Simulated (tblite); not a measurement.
Problem. Write a Z-matrix for `C=C1O[SiH2]CC=C[C@@H]1O` as optimised with GFN2-xTB.

Solution. 
Z-matrix in Å and degrees, rows numbered from 1:
```
C 
C   1  1.3255
O   2  1.3397  1  122.07
Si  3  1.6340  2  128.13  1  -173.98
C   4  1.9195  3  113.13  2   -52.20
C   5  1.4966  4  113.49  3     6.73
C   6  1.3265  5  126.67  4    36.90
C   7  1.5080  6  124.76  5    -1.03
O   8  1.4128  2  106.68  1   133.99
H   1  1.0743  2  120.83  3     0.36
H   1  1.0733  2  121.38  3  -179.49
H   4  1.4639  3   95.81  2  -165.16
H   4  1.4591  3  114.18  2    77.55
H   5  1.0900  4  109.71  3  -114.42
H   5  1.0926  4  110.50  3   129.85
H   6  1.0838  5  115.65  4  -143.13
H   7  1.0804  6  120.27  5  -178.51
H   8  1.0992  2  109.69  1    14.96
H   9  0.9625  8  108.89  2   160.59
```

The 7-membered ring C2–O3–Si4–C5–C6–C7–C8 has internal angles of 107.2° to 128.1° (sum 828°, against 900° for a flat polygon); it is puckered, 0.37 Å rms from its mean plane, widest ring torsion 81°. The C–C distances run from 1.326 Å (C1=C2, drawn double) to 1.514 Å (C2–C8, drawn single), a spread of 0.188 Å. O9 (alcohol oxygen) is bent (angle 108.9°). Of the pairs four or more bonds apart, Si4···O9 is among the closest relative to their van der Waals radii: 2.61 Å, 72 % of the sum of Bondi's values.

Structure optimised with GFN2-xTB, isolated species.

Point group: C1 (no symmetry element, even within 0.4 Å). Its GFN2-xTB frequencies are all real (lowest 80 cm⁻¹). One conformer, not necessarily the lowest (C7–C8–O9–H 43°, C1–C2–O3–Si4 -174°, C2–O3–Si4–C5 -52°, O3–Si4–C5–C6 7°, Si4–C5–C6–C7 37°).

These are computed values.

Wall-clock times with 19 atoms in the input: GFN2-xTB harmonic vibrations run, 0.8 s; GFN2-xTB geometry optimisation, 1.1 s. They ran on one thread of Arm Neoverse V1. Each time covers all that its run computed. The hosts were shared with other jobs, which can slow a run.
